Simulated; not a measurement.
Initial-state core-level shifts of the protactinium ion Pa2+ when its valence configuration changes from [Rn] 5f2 6d1. Method: Dirac Kohn-Sham, PBEsol, spin-unpolarised, spherical densities, point nucleus; open shells fill j = l - 1/2 first; computed with a radial shooting solver on a logarithmic mesh with Libxc functionals. Shifts are changes of the shell-averaged eigenvalues in eV (positive: less bound).

valence              1s      2s       4p      5p
5f1.5 6d1.5      -2.094  -2.218   -2.362  -2.274
5f1 6d1 7s1      -6.139  -6.484   -6.741  -6.518
5f2 7s1          -1.685  -1.761   -1.721  -1.711
5f0.5 6d1.5 7s1  -8.524  -9.020   -9.436  -9.069
5f1 6d2          -4.309  -4.568   -4.865  -4.665
5f1 6d1 7p1      -7.030  -7.377   -7.640  -7.409
5f3              +3.757  +3.970   +4.231  +4.118
5f1.5 6d1 7s0.5  -2.965  -3.129   -3.254  -3.158
6d3              -9.046  -9.607  -10.233  -9.732

Cost: 10 timed runs behind this took 0.2 to 0.24 s of wall time each (median 0.23 s), on one thread (processor not recorded).
